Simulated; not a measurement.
Np2+, configuration [Rn] 5f5.

Calculated with a radial shooting solver on a logarithmic mesh with Libxc functionals: Dirac Kohn-Sham, PBE, spin-unpolarised, spherical densities, point nucleus; open shells fill j = l - 1/2 first.

Energy parts (hartree):
part                       energy
total                 -28878.8832
kinetic                35662.9930
electron-nucleus      -74773.2824
Hartree                10719.7615
exchange-correlation    -488.3552

Orbitals (lengths in bohr, moments of r in powers of bohr; <r^-3> diverges for s and p1/2; r(90%) holds 90 % of the orbital's charge):
| orbital | occ. | eigenvalue (hartree) | r(90%) | <r^-3> | small-component weight |
|---|---|---|---|---|---|
| 1s1/2 | 2 | -4371.243 | 0.0249 | - | 1.31e-01 |
| 2s1/2 | 2 | -819.9537 | 0.0880 | - | 3.09e-02 |
| 2p1/2 | 2 | -790.6855 | 0.0762 | - | 3.10e-02 |
| 2p3/2 | 4 | -642.1363 | 0.0899 | 36750 | 2.61e-02 |
| 3s1/2 | 2 | -207.9455 | 0.214 | - | 1.06e-02 |
| 3p1/2 | 2 | -194.6948 | 0.206 | - | 1.06e-02 |
| 3p3/2 | 4 | -160.3664 | 0.232 | 9158 | 9.13e-03 |
| 3d3/2 | 4 | -139.5779 | 0.207 | 1631 | 9.02e-03 |
| 3d5/2 | 6 | -132.6600 | 0.214 | 1248 | 8.66e-03 |
| 4s1/2 | 2 | -53.57804 | 0.450 | - | 3.87e-03 |
| 4p1/2 | 2 | -47.59824 | 0.453 | - | 3.77e-03 |
| 4p3/2 | 4 | -38.60014 | 0.505 | 2430 | 3.21e-03 |
| 4d3/2 | 4 | -29.13586 | 0.512 | 406.9 | 3.00e-03 |
| 4d5/2 | 6 | -27.48774 | 0.527 | 302.7 | 2.86e-03 |
| 4f5/2 | 6 | -15.04391 | 0.534 | 75.18 | 2.52e-03 |
| 4f7/2 | 8 | -14.61046 | 0.542 | 70.26 | 2.47e-03 |
| 5s1/2 | 2 | -12.21765 | 0.923 | - | 1.25e-03 |
| 5p1/2 | 2 | -9.88256 | 0.967 | - | 1.16e-03 |
| 5p3/2 | 4 | -7.72994 | 1.08 | 578.5 | 9.64e-04 |
| 5d3/2 | 4 | -4.32763 | 1.24 | 80.13 | 7.66e-04 |
| 5d5/2 | 6 | -4.00915 | 1.28 | 58.68 | 7.24e-04 |
| 6s1/2 | 2 | -2.19564 | 2.07 | - | 2.98e-04 |
| 6p1/2 | 2 | -1.53114 | 2.35 | - | 2.35e-04 |
| 6p3/2 | 4 | -1.19380 | 2.71 | 86.29 | 1.77e-04 |
| 5f5/2 | 5 | -0.52882 | 2.39 | 6.039 | 3.05e-04 |
| 5f7/2 | 0 | -0.49621 | 2.49 | 5.423 | 2.89e-04 |

The highest occupied level is 5f5/2 at -14.390 eV. For comparison, the ionisation energy in NIST's Atomic Spectra Database is 19.7 eV (semi-empirical). In exact Kohn-Sham theory the highest level is minus the ionisation energy, but local and semilocal functionals leave it too shallow, through self-interaction and a potential that decays too fast; potentials with the right tail come closer. Summed over all electrons, <r^2> = 57.62 bohr^2, which gives a Langevin (diamagnetic) susceptibility term of -45.6 x 10^-6 cm^3/mol. The density falls to 0.001 e/bohr^3 at r = 3.81 bohr.

Beside tabulated values, note that spin-unpolarised runs miss the spin-polarisation part of the exchange energy of open shells.

The calculation behind this took 0.19 s (wall time) on one thread of AMD EPYC 7R43. The host was shared with other jobs, which can slow a run.
